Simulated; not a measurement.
[W(OAc)(CO)5]- (C7H3O7W⁻), relaxed as a singlet with RKS PBE-D4/def2-SVP, starting from the GFN2-xTB geometry. Force threshold 0.03 eV/Å.

In the def2 sets W takes a core potential; there is no spin–orbit coupling. The relaxation made no stability test and no search for a lower SCF solution.

Start:

```xyz
18

W     0.973    0.812    0.033
O    -1.164   -0.013    0.496
C    -1.326   -1.118   -0.073
C    -2.690   -1.793    0.161
O    -0.488   -1.690   -0.782
H    -2.790   -2.662   -0.484
H    -3.487   -1.081   -0.041
H    -2.756   -2.101    1.202
C     2.762    1.540   -0.327
O     3.814    1.989   -0.523
C     1.127    1.260    1.963
O     1.218    1.532    3.078
C     0.699    0.269   -1.878
O     0.559   -0.015   -2.978
C     0.127    2.580   -0.296
O    -0.362    3.606   -0.476
C     1.680   -1.036    0.360
O     2.106   -2.078    0.566
```

(1) Estimate the energy that the relaxation releases and the steps that it takes.

(2) Does the start keep its bonding?

(3) Predict the relaxed structure.

Answers

(1) 13.1 kcal/mol, in 7 steps; 17 s on 4 threads of Intel Xeon 6975P-C on a shared host. No frequencies were taken in this run, so the end may be a saddle point.

(2) By distances, no bond broke or formed. The bond that changes most is W1–O2, from 2.34 to 2.21 Å (atoms count from 1).

(3) 
```tsv
atom	x (Å)	y (Å)	z (Å)
W1	0.915	0.763	0.031
O2	-1.077	-0.130	0.383
C3	-1.382	-1.273	-0.146
C4	-2.791	-1.758	0.225
O5	-0.655	-1.966	-0.876
H6	-3.058	-2.660	-0.357
H7	-3.535	-0.955	0.050
H8	-2.828	-1.999	1.308
C9	2.702	1.590	-0.271
O10	3.765	2.064	-0.461
C11	1.078	1.242	2.019
O12	1.226	1.553	3.138
C13	0.820	0.295	-1.989
O14	0.843	0.083	-3.134
C15	0.057	2.597	-0.299
O16	-0.370	3.671	-0.485
C17	1.843	-1.067	0.344
O18	2.444	-2.050	0.518
```
Bond lengths: 7 × C–O 1.17 to 1.30 Å; 5 × C–W 1.99 to 2.08 Å; 1 × O–W 2.21 Å; 1 × C–C 1.54 Å; 3 × C–H 1.11 Å.
